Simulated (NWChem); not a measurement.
```
                     SMILES   formula  geometry optimised at
-  ------------------------  --------  ---------------------
A              [AsH2][SnH3]    SnAsH5          PBE0/def2-SVP
B                 C#CB(N)CF   C3H5BFN          PBE0/def2-SVP
C  [NH]=[W](=[O])([OH])[Cl]  WNH2O2Cl          PBE0/def2-SVP
D                    CB(C)S    C2H7BS          PBE0/def2-SVP
```

**Question.** Rank by dipole moment, lowest first, as NWChem gives it at TPSS/def2-TZVPP; def2 core potentials past Kr. Flexible species stand in one conformer each, which need not be the lowest.

**Answer.** A (0.27 D), D (1.08 D), B (1.45 D), C (3.04 D)
